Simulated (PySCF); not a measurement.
C$_{2}$H$_{9}$AlOSi, singlet, geometry from GFN2-xTB (such geometries of metal compounds can be far from the true shape).

PySCF was given this input:
```python
from pyscf import gto, scf, mp

mol = gto.M(
    atom='''
Al    0.16418219    0.80306897    0.52935491
C     1.71992852    1.91197601   -0.04275149
H     2.65378921    1.34370309    0.00714559
H     1.85268461    2.80857798    0.56567260
H     1.61632416    2.23576822   -1.08292934
C    -1.10034460    1.11363958    2.03992938
H    -1.09292977    0.27495355    2.74276804
H    -2.13109745    1.20242795    1.68352884
H    -0.87444355    2.01710462    2.60931924
O    -0.12203492   -0.58596264   -0.38609585
Si   -0.39320375   -1.92451346   -1.27014763
H    -1.59910444   -2.56410911   -0.74057254
H     0.78190080   -2.78542267   -1.12070468
H    -0.57786386   -1.49570395   -2.65807554
''',
    basis='sto-3g',
    verbose=4,
)

mf = scf.RHF(mol)
mf.kernel()

pt = mp.MP2(mf, frozen=13)
pt.kernel()
print('E(MP2) = %.10f' % pt.e_tot)
```

**Question.** What does this run give for the SCF-reference HOMO-LUMO gap, SCF-reference Mulliken (on the basis functions themselves) charges in atom order, SCF-reference HOMO energy, MP2 correlation energy, SCF-reference dipole moment?

**Answer.** 
```
Property                                                                                                                                                                                                              Value
--------------------------------------------------------------------------------  -----------------------------------------------------------------------------------------------------------------------------------------
SCF-reference HOMO-LUMO gap                                                                                                                                                                                        16.90 eV
SCF-reference Mulliken (on the basis functions themselves) charges in atom order  Al1 1.07, C2 -0.41, H3 0.03, H4 0.03, H5 0.03, C6 -0.41, H7 0.03, H8 0.03, H9 0.03, O10 -0.71, Si11 0.85, H12 -0.18, H13 -0.18, H14 -0.18
SCF-reference HOMO energy                                                                                                                                                                                          -7.25 eV
MP2 correlation energy                                                                                                                                                                                           -0.2066 Eh
SCF-reference dipole moment                                                                                                                                                                                          0.05 D
```
